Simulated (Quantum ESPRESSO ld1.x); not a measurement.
U II, configuration [Rn] 5f2.5 7s2 7p0.5 (fractional occupations, a model configuration). Calculated with ld1.x of Quantum ESPRESSO 7.5: Dirac Kohn-Sham, PBEsol, spin-unpolarised, spherical densities, point nucleus; open shells fill j = l - 1/2 first.

Unscreened Slater integrals over Kohn-Sham orbitals (hartree). Large and small components are both included. Empty in this configuration: 5f7/2, 7p3/2.

F0(7p3/2,7p3/2): 0.18772
F2(7p3/2,7p3/2): 0.10387
F0(7p3/2,7p1/2): 0.19770
G2(7p3/2,7p1/2): 0.10426
F0(7p3/2,7s1/2): 0.21041
G1(7p3/2,7s1/2): 0.11266
F0(7p3/2,5f7/2): 0.23994
F2(7p3/2,5f7/2): 0.046485
G2(7p3/2,5f7/2): 0.012534
G4(7p3/2,5f7/2): 0.011308
F0(7p3/2,5f5/2): 0.24041
F2(7p3/2,5f5/2): 0.045288
G2(7p3/2,5f5/2): 0.012055
G4(7p3/2,5f5/2): 0.010894
F0(7p1/2,7p1/2): 0.21040
F0(7p1/2,7s1/2): 0.22728
G1(7p1/2,7s1/2): 0.14860
F0(7p1/2,5f7/2): 0.26608
G4(7p1/2,5f7/2): 0.014481
F0(7p1/2,5f5/2): 0.26666
G2(7p1/2,5f5/2): 0.015465
F0(7s1/2,7s1/2): 0.25125
F0(7s1/2,5f7/2): 0.31241
G3(7s1/2,5f7/2): 0.024196
F0(7s1/2,5f5/2): 0.31330
G3(7s1/2,5f5/2): 0.022895
F0(5f7/2,5f7/2): 0.63793
F2(5f7/2,5f7/2): 0.31325
F4(5f7/2,5f7/2): 0.20256
F6(5f7/2,5f7/2): 0.14792
F0(5f7/2,5f5/2): 0.64595
F2(5f7/2,5f5/2): 0.31744
F4(5f7/2,5f5/2): 0.20538
G2(5f7/2,5f5/2): 0.31712
G4(5f7/2,5f5/2): 0.20522
G6(5f7/2,5f5/2): 0.14991
F0(5f5/2,5f5/2): 0.65426
F2(5f5/2,5f5/2): 0.32198
F4(5f5/2,5f5/2): 0.20848

The run behind this took 2.2 s on one thread (processor not recorded).
